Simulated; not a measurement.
Gas-phase electronic energies from the program, PBE0-D4/def2-TZVP geometries. CBS: MP2 limit from def2 TZ/QZ plus the TZ coupled-cluster correction, frozen cores. DFT in def2-TZVPP. One conformer a species, not always the lowest.

Consider the formal exchange of groups at the Si–Si bond: `CB(N)[SiH2][SiH3]` + `FCO[SiH3]` → `FC([SiH3])O[SiH3]` + `CB(N)[SiH3]`.

CCSD(T)/CBS gives +38.9 kJ/mol.

**Question.** Another level gave +32.9 kJ/mol. Which?
A. ωB97M-V/def2-TZVPP
B. ωB97X-V/def2-TZVPP
C. r2SCAN-D4/def2-TZVPP
D. PBE0/def2-TZVPP

**Answer.** A. ωB97M-V 32.9, ωB97X-V 37.6, PBE0 48.0, r2SCAN-D4 42.9 kJ/mol.

Largest T1 diagnostic among the species: 0.013.

In def2-TZVPP, CCSD(T) changes the Hartree–Fock value by +5.4 kJ/mol (the triples alone add +0.6 kJ/mol) and MP2 changes it by +3.9 kJ/mol.

CCSD(T)/CBS has its own doubt, a few kJ/mol and more with outer-core shells, so smaller differences from it don't rank the levels.

Wall-clock times of runs on species here: CCSD(T)/def2-TZVPP single point (4 runs), 94 s to 12 min each. They ran on 2 to 4 threads of AMD EPYC 9R45 or Arm Neoverse V1. Shared hosts; development build.
